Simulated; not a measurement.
Values are calculated unless marked as measured or tabulated.
Np II, 92 electrons, occupied as [Rn] 5f4 6d1 7s1.

Code: a radial shooting solver on a logarithmic mesh with Libxc functionals. Model: Dirac Kohn-Sham, PBEsol, spin-unpolarised, spherical densities, finite nucleus; open shells fill j = l - 1/2 first; Fermi nuclear charge, rms radius 5.7436 fm.

Energy parts (eV):
part                       energy
total                  -785125.15
kinetic                 965569.57
electron-nucleus      -2029516.54
Hartree                 291906.71
exchange-correlation    -13084.88

Orbitals (lengths in bohr, moments of r in powers of bohr; r(max) is where P^2 peaks):
\begin{tabular}{lrrr}
orbital & occ. & eigenvalue (eV) & r(max) \\ \hline
1s1/2 & 2 & -118703.0 & 0.007975 \\
2s1/2 & 2 & -22268.01 & 0.04779 \\
2p1/2 & 2 & -21506.18 & 0.03398 \\
2p3/2 & 4 & -17469.66 & 0.04304 \\
3s1/2 & 2 & -5646.019 & 0.1349 \\
3p1/2 & 2 & -5293.739 & 0.1247 \\
3p3/2 & 4 & -4361.167 & 0.1427 \\
3d3/2 & 4 & -3795.734 & 0.1096 \\
3d5/2 & 6 & -3607.520 & 0.1144 \\
4s1/2 & 2 & -1452.320 & 0.3001 \\
4p1/2 & 2 & -1292.024 & 0.2958 \\
4p3/2 & 4 & -1047.464 & 0.3306 \\
4d3/2 & 4 & -790.2146 & 0.3182 \\
4d5/2 & 6 & -745.3605 & 0.3281 \\
4f5/2 & 6 & -407.0092 & 0.2783 \\
4f7/2 & 8 & -395.2096 & 0.2826 \\
5s1/2 & 2 & -329.3339 & 0.6219 \\
5p1/2 & 2 & -266.3658 & 0.6389 \\
5p3/2 & 4 & -207.6007 & 0.7110 \\
5d3/2 & 4 & -114.9270 & 0.7666 \\
5d5/2 & 6 & -106.1869 & 0.7902 \\
6s1/2 & 2 & -55.4660 & 1.321 \\
6p1/2 & 2 & -37.1605 & 1.440 \\
6p3/2 & 4 & -27.5857 & 1.637 \\
5f5/2 & 4 & -10.4847 & 1.013 \\
5f7/2 & 0 & -9.5252 & 1.033 \\
7s1/2 & 1 & -9.3855 & 3.280 \\
6d3/2 & 1 & -8.1805 & 2.254 \\
6d5/2 & 0 & -7.5690 & 2.365 \\
\end{tabular}

The highest occupied level is 6d3/2 at -8.181 eV. The configuration is held as typed, so some empty levels lie below it. Summed over all electrons, <r^2> = 78.22 bohr^2, which gives a Langevin (diamagnetic) susceptibility term of -62 x 10^-6 cm^3/mol. For comparison, the ionisation energy in NIST's Atomic Spectra Database is 11.5 eV (semi-empirical). In exact Kohn-Sham theory the highest level is minus the ionisation energy, but local and semilocal functionals leave it too shallow, through self-interaction and a potential that decays too fast; potentials with the right tail come closer.

Beside tabulated values, note that spin-unpolarised runs miss the spin-polarisation part of the exchange energy of open shells.

The calculation behind this took 0.29 s of wall time on one thread (processor not recorded).
